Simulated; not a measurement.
Reactions of CH₆BrGaO₂Si, SMILES `C[O][Ga]([Br])[O][SiH3]`.

Computed with an electronic-structure code on PBE0-D4/def2-TZVP structures; ΔE is electronic, products minus reactants. CBS: MP2 limit from def2 TZ/QZ plus the TZ coupled-cluster correction, frozen cores. This one scheme is used for every species. DFT in def2-TZVPP. def2 core potentials past Kr. For Br, Ga, Ge, I, In, Sn outer-core shells are correlated without core-valence functions, which leaves a few kJ/mol of doubt a bond. Scalar relativity is left out up to krypton. Each species was taken in one conformer, which may not be the lowest.

```csv
reaction,MP2/CBS(def2) (kcal/mol),CCSD/CBS(def2) (kcal/mol),ωB97M-V (kcal/mol),ωB97X-V (kcal/mol),CCSD(T)/CBS(def2) (kcal/mol)
`C[O][Ga]([Br])[O][SiH3]` + H₂O → `C[O][Ga]([OH])[Br]` + `O[SiH3]`,3.8,4.0,2.7,2.8,4.0
`C[O][Ga]([Br])[O][SiH3]` + `OC(O)[SiH3]` → `OC([SiH3])O[SiH3]` + `C[O][Ga]([OH])[Br]`,3.2,3.8,3.0,3.2,3.5
`C[O][Ga]([Br])[O][SiH3]` + `[CH3][Al]([F])[SH]` → `C[S][Al]([CH3])[F]` + `[OH][Ga]([Br])[O][SiH3]`,-10.8,-8.8,-8.8,-8.1,-9.2
`C[O][Ga]([Br])[O][SiH3]` → `[SiH3][O][GaH][Br]` + `C=O`,38.7,36.2,34.7,36.3,36.4
`C[O][Ga]([Br])[O][SiH3]` + `[OH][In]([OH])[SH]` → `[OH][In]([SH])[O][SiH3]` + `C[O][Ga]([OH])[Br]`,-2.0,-1.7,-1.6,-1.4,-1.9
`C[O][Ga]([Br])[O][SiH3]` + H₂ → `[SiH3][O][GaH][Br]` + CH₃OH,8.2,5.3,4.7,5.5,6.5
`C[O][Ga]([Br])[O][SiH3]` + `OB(O)O[SiH3]` → `OB(O[SiH3])O[SiH3]` + `C[O][Ga]([OH])[Br]`,5.2,5.4,4.9,5.1,5.3
`C[O][Ga]([Br])[O][SiH3]` + `[SH][SnH2][Cl]` → `C[O][Ga]([SH])[O][SiH3]` + `[Cl][SnH2][Br]`,-1.3,-1.6,-1.3,-1.3,-1.5
`C[O][Ga]([Br])[O][SiH3]` + `[GeH3][I]` → `[SiH3][O][GaH][Br]` + `C[O][GeH2][I]`,5.1,5.3,4.3,4.8,5.3
`C[O][Ga]([Br])[O][SiH3]` + H₂S → `C[O][Ga]([SH])[O][SiH3]` + HBr,8.7,8.9,8.6,8.8,8.5
```

Largest T1 diagnostic: 0.016, for `[OH][In]([OH])[SH]`.

Wall-clock times of runs on species here (2 to 13 atoms): PBE0-D4/def2-TZVPP single point (24 runs), 0.05 to 11 s each on 2 to 4 threads, plus one NVIDIA H100 GPU for 3 of the runs; PBE0-D4/def2-TZVP vibrational analysis (20 runs), 0.15 s to 9.2 min each on 2 to 4 threads, plus one NVIDIA H100 GPU for 2 of the runs. They ran on various AMD EPYC, Arm Neoverse and Intel Xeon processors (where recorded). Some hosts and some GPUs were shared with other jobs. The program was a development build.
